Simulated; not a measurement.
Reaction: BBr2F (dibromo(fluoro)borane, SMILES FB(Br)Br) → BBrF (SMILES [B](F)Br, doublet) + Br (doublet) (the B-Br bond breaks)
Each species at its own B3LYP-D3(BJ)/def2-TZVP minimum.

Wanted: bond dissociation energy (enthalpy at 298 K, B3LYP-D3(BJ) rigid-rotor harmonic-oscillator terms), in kcal/mol. UHF or UKS for unpaired electrons; spin-orbit terms are left out. Cores are frozen in correlated methods (noble-gas shells, and filled d and f shells in the p block). No relativity. CBS(X,Y): correlation extrapolated as X^-3, Hartree-Fock from the larger set (Q,5: extrapolated as (X+1)exp(-9√X)). A bracket is a step between two methods taken in the basis named. Double hybrids freeze cores in their MP2 part. Spin-orbit terms, left out, reach several kcal/mol for Br and I, and more for heavier atoms.

CCSD(T)/CBS(cc-pVQZ,cc-pV5Z) + [CCSDT(Q) - CCSD(T)]/cc-pVDZ gives 104.1 kcal/mol.

### Question
How far off this value is PBE/def2-TZVPD, in which direction, and which of these levels come nearer: r2SCAN/def2-TZVPD, B3LYP/def2-TZVPD, PBE0/def2-TZVPD, wB97M-V/def2-TZVPD, B2PLYP/def2-TZVPD, CCSD(T)/CBS(cc-pVQZ,cc-pV5Z)?

### Answer
PBE gives 103.0 kcal/mol, 1.1 kcal/mol below it. Differences of the others: r2SCAN/def2-TZVPD -2.2; B3LYP/def2-TZVPD -6.3; PBE0/def2-TZVPD -2.0; wB97M-V/def2-TZVPD 0.5; B2PLYP/def2-TZVPD -3.6; CCSD(T)/CBS(cc-pVQZ,cc-pV5Z) 0.1 kcal/mol. Nearer than PBE: wB97M-V/def2-TZVPD, CCSD(T)/CBS(cc-pVQZ,cc-pV5Z).
